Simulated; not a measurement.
Relaxations of different proposals for one formula. [InHCl3]−. Multiplicity 1 throughout.

Calculation: PBE0-D3(BJ)/def2-TZVPD with def2 ECPs, restricted.

```
                                          start                                                                                                                                  first stationary point          final structure  point group  ΔE (kcal/mol)
-  --------------------------------------------  ------------------------------------------------------------------------------------------------------------------------------------------------------  -----------------------  -----------  -------------
A  square pyramidal with the centre at the apex                                                                                                                                                 minimum  same bonds, tetrahedral          C3v            0.0
B                           seesaw, trans Cl/Cl                                                                                                                                                 minimum  same bonds, tetrahedral          C3v            0.0
C                            seesaw, trans Cl/H                                                                                                                                                 minimum  same bonds, tetrahedral          C3v            0.0
D  square pyramidal with the centre at the apex                                                                                                                                                 minimum  same bonds, tetrahedral          C3v            0.0
E        trigonal monopyramidal, Cl at the apex                                                                                                                                                 minimum  same bonds, tetrahedral          C3v            0.0
F              square planar, trans Cl/Cl, Cl/H  first-order saddle (C2v; square planar, trans Cl/Cl, Cl/H; against the end: Cl–In 2.38/2.52 against 2.41 Å; sorted bond angles differing by up to 73°)  same bonds, tetrahedral          C3v            0.0
G              square planar, trans Cl/Cl, Cl/H  first-order saddle (C2v; square planar, trans Cl/Cl, Cl/H; against the end: Cl–In 2.38/2.52 against 2.41 Å; sorted bond angles differing by up to 73°)  same bonds, tetrahedral          C3v            0.0
H                                   tetrahedral                                                                                                                                                 minimum  same bonds, tetrahedral          C3v            0.0
I         trigonal monopyramidal, H at the apex                                                                                                                                                 minimum  same bonds, tetrahedral          C3v            0.0
```

A symmetric start tends to keep its symmetry and may stop on a saddle point; such points were followed down their imaginary modes. ΔE is the electronic energy of the final structure above the lowest one found. Bonds are judged by distance (1.2 times the sum of covalent radii, 1.32 for bridging hydrogen, 1.5 where pieces are held stiffly; atoms across a flat four-ring of two O, N, S or halogen bridges, and doubly bridged s-block atoms, are not joined). An optimiser finds the nearest stationary point, so a lower structure may exist.
